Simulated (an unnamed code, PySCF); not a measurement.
C3H13BSi2, singlet, at a GFN2-xTB geometry. Base run: CASSCF(6,5)/STO-3G in PySCF.

PySCF was given this input:
```python
from pyscf import gto, scf, mcscf
import numpy

mol = gto.Mole()
mol.atom = '''
    Si    1.81124652   -0.65514099    0.04915039
    C     2.24035013    0.75854894   -1.15044197
    Si   -0.12985056   -0.12693126    1.22447274
    B    -1.61732572    0.17227303   -0.01458306
    C    -1.92381043    1.61329812   -0.57762674
    C    -2.46417328   -1.04210882   -0.55815403
    H     1.66316644   -1.87035627   -0.77106263
    H     3.00062877   -0.89070244    0.87982572
    H     2.40506957    1.68998388   -0.61584848
    H     3.14112293    0.54461242   -1.71805883
    H     1.43772472    0.92797979   -1.86348172
    H     0.17680683    1.03164540    2.09059716
    H    -0.35435291   -1.20922452    2.20411472
    H    -1.05246378    2.26552327   -0.61887623
    H    -2.39789877    1.61730172   -1.55865101
    H    -2.62718595    2.09917158    0.10261808
    H    -1.90331005   -1.50185679   -1.37554769
    H    -2.62360559   -1.83144146    0.17487741
    H    -3.43281527   -0.76341941   -0.97097843
'''
mol.basis = 'sto-3g'
mol.verbose = 3
mol.build()

mf = scf.RHF(mol)
mf.kernel()
mc = mcscf.CASSCF(mf, 5, 6)
mc.fix_spin_(ss=0.0)
mc.kernel()
occ = numpy.linalg.eigvalsh(mc.fcisolver.make_rdm1(mc.ci, mc.ncas, mc.nelecas))[::-1]
ss = mc.fcisolver.spin_square(mc.ci, mc.ncas, mc.nelecas)[0]
print('natural occupations', occ.round(4), ' <S^2>', round(ss, 4))
```

Programs used: unnamed code, PySCF; a row that names a program was run with it.

The base run was repeated with changes; each row names its change, and settings that it needs were set with it.

```csv
change,ΔE vs base (kcal/mol),natural occupations,<S^2> of the state
base,0.000,2.00 1.98 1.98 0.02 0.02,0.00
"active space = 6 electrons, 7 orbitals",…,…,0.00
"active space = 2 electrons, 3 orbitals",7.29,1.98 0.02 0.00,0.00
start = MP2 natural orbitals,-1.68,2.00 1.98 1.98 0.02 0.02,0.00
"active space = 6 electrons, 6 orbitals",…,…,0.00
"active space = 2 electrons, 2 orbitals",7.70,1.98 0.02,0.00
solver = newton,0.000,2.00 1.98 1.98 0.02 0.02,0.00
code = unnamed,-1.66,-,-
conv_tol = 1e-5,0.002,2.00 1.98 1.98 0.02 0.02,0.00
orbitals = fixed (CASCI),10.50,2.00 2.00 1.99 0.01 0.00,0.00
orbitals = fixed (CASCI); correction = SC-NEVPT2,…,2.00 2.00 1.99 0.01 0.00,0.00
```

Problem. Complete the blanks.

Solution. 
- active space = 6 electrons, 7 orbitals, ΔE vs base (kcal/mol): -12.75
- active space = 6 electrons, 7 orbitals, natural occupations: 1.98 1.97 1.97 0.03 0.02 0.02 0.00
- active space = 6 electrons, 6 orbitals, ΔE vs base (kcal/mol): -14.29
- active space = 6 electrons, 6 orbitals, natural occupations: 1.98 1.97 1.97 0.03 0.02 0.02
- orbitals = fixed (CASCI); correction = SC-NEVPT2, ΔE vs base (kcal/mol): -157.6

Active orbitals are taken around the Fermi level unless the row says otherwise; CASSCF can end in different local minima, and two programs can end on different orbitals. The (6,7) run here ended in a higher local minimum: it lies above the (6,6) run, although adding an active orbital cannot raise the lowest CASSCF energy. State-averaged rows give the lowest state.
